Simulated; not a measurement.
Calculated with an electronic-structure code (gas phase, PBE0-D4/def2-TZVP geometries, no zero-point term in ΔE). CCSD(T)/CBS is the MP2 limit (def2-TZVPP, def2-QZVPP) plus CCSD(T) − MP2 in def2-TZVPP, frozen cores. This one scheme is used for every species, atoms too. Functionals use def2-TZVPP. Open shells (•) are unrestricted, without spin–orbit coupling. Spin–orbit coupling would lower the free atoms: a little for C, Cl, Si; clearly for Se. For Se outer-core shells are correlated without core-valence functions, so the limit isn't a true one: a few kJ/mol of doubt a bond, and 10 to 20 or more in all where bonds break to atoms. Scalar relativity is left out up to krypton. Each species was taken in one conformer, which may not be the lowest.

`[SiH3]NC(Cl)=[Se]` → C• + Cl• + 4 H• + N• + Se• + Si•  (atomization)

`[SiH3]NC(Cl)=[Se]`:

Cartesian coordinates in Å:
```
Si 0.463 0.885 0.866
N 0.116 0.015 -0.634
C -0.617 -1.093 -0.800
Cl -1.259 -1.658 0.719
Se -0.935 -1.930 -2.333
H -0.784 1.394 1.479
H 1.312 2.007 0.399
H 1.207 0.026 1.812
H 0.497 0.356 -1.508
```

Task: What is ΔE at CCSD(T)/CBS? (Estimate.)

Result: The calculation gave: +30.32 eV.

Task: What do these levels give: r2SCAN-D4, r2SCANh-D4, PBE, BHLYP, HF/def2-SVP, CCSD/def2-SVP? (Best estimate.)

Result: The calculation gave: r2SCAN-D4 30.46, r2SCANh-D4 30.16, PBE 30.97, BHLYP 28.74, HF/def2-SVP 20.01, CCSD/def2-SVP 27.30 eV.

Largest T1 diagnostic among the species: 0.016.

In def2-TZVPP, CCSD(T) changes the Hartree–Fock value by +9.14 eV (the triples alone add +0.74 eV) and MP2 changes it by +9.87 eV; breaking electron pairs costs correlation energy, which Hartree–Fock lacks. From r2SCAN to r2SCAN0 (25 % exact exchange), in def2-TZVPP and without D4, ΔE moves by −0.75 eV: exact exchange takes away binding that semilocal exchange gives to molecules.

For atomizations the MP2-based limit and the directly extrapolated one differ by several kJ/mol either way, and by 10 to 25 for some Ge, Se and Sn compounds, so smaller differences from it don't rank the levels.

Wall times of runs on species here (9 atoms): PBE0-D4/def2-TZVPP single point, 5.5 s; r2SCANh-D4/def2-TZVPP single point, 7 s; CCSD(T)/def2-SVP single point, 8 s; MP2/def2-QZVPP single point, 34 s; PBE0-D4/def2-TZVP vibrational analysis, 2.8 min; CCSD(T)/def2-TZVPP single point, 4.8 min. They ran on 4 threads of Arm Neoverse V1 (where recorded). Some hosts were shared with other jobs. The program was a development build.
